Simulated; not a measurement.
Reactions of H₆InNO₂Si (`[NH2][In]([OH])[O][SiH3]`).

Computed with an electronic-structure code on PBE0-D4/def2-TZVP structures; ΔE is electronic, products minus reactants. CBS: MP2 limit from def2 TZ/QZ plus the TZ coupled-cluster correction, frozen cores. This one scheme is used for every species. DFT in def2-TZVPP. def2 core potentials past Kr. For Ge, In outer-core shells are correlated without core-valence functions, which leaves a few kJ/mol of doubt a bond. Scalar relativity is left out up to krypton. One conformer a species, not always the lowest.

| reaction | ωB97M-V (eV) | PBE-D4 (eV) | MP2/CBS(def2) (eV) | ωB97X-V (eV) | CCSD(T)/CBS(def2) (eV) |
| --- | --- | --- | --- | --- | --- |
| `[NH2][In]([OH])[O][SiH3]` + H₂S → `[OH][In]([SH])[O][SiH3]` + NH₃ | -0.86 | -0.89 | -0.87 | -0.84 | -0.84 |
| `[NH2][In]([OH])[O][SiH3]` + `CNC` → `C[N](C)[In]([OH])[O][SiH3]` + NH₃ | 0.08 | 0.06 | -0.01 | 0.07 | 0.02 |
| `[NH2][In]([OH])[O][SiH3]` + `CNC` → `C[N](C)[In]([NH2])[OH]` + `O[SiH3]` | 0.52 | 0.48 | 0.45 | 0.54 | 0.49 |
| `[NH2][In]([OH])[O][SiH3]` + H₂ → `[NH2][InH][OH]` + `O[SiH3]` | 0.16 | 0.18 | 0.36 | 0.19 | 0.29 |
| `[NH2][In]([OH])[O][SiH3]` + CH₃OH → `C[O][In]([OH])[O][SiH3]` + NH₃ | -0.04 | -0.08 | -0.05 | -0.06 | -0.06 |
| `[NH2][In]([OH])[O][SiH3]` + `C[NH][GeH2][Cl]` → `[OH][In]([Cl])[O][SiH3]` + `C[NH][GeH2][NH2]` | -0.16 | -0.10 | -0.13 | -0.17 | -0.16 |
| `[NH2][In]([OH])[O][SiH3]` + `CN(C)[SiH2]S` → `C[N](C)[In]([OH])[O][SiH3]` + `N[SiH2]S` | 0.16 | 0.18 | 0.13 | 0.15 | 0.12 |
| `[NH2][In]([OH])[O][SiH3]` + `CC(C)=O` → `[CH3][In]([NH2])[OH]` + `CC(=O)O[SiH3]` | 0.09 | 0.04 | 0.19 | 0.12 | 0.20 |

Largest T1 diagnostic: 0.016, for `C[O][In]([OH])[O][SiH3]`.

Wall times of runs on species here (2 to 17 atoms): PBE-D4/def2-TZVPP single point (20 runs), 0.1 to 9 s each on 2 to 4 threads, plus one NVIDIA H100 GPU for 2 of the runs; PBE0-D4/def2-TZVP vibrational analysis (17 runs), 0.15 s to 4.5 min each on 2 to 4 threads, plus one NVIDIA H100 GPU for one of the runs. They ran on various AMD EPYC, Arm Neoverse and Intel Xeon processors (where recorded). Some hosts and some GPUs were shared with other jobs. The program was a development build.
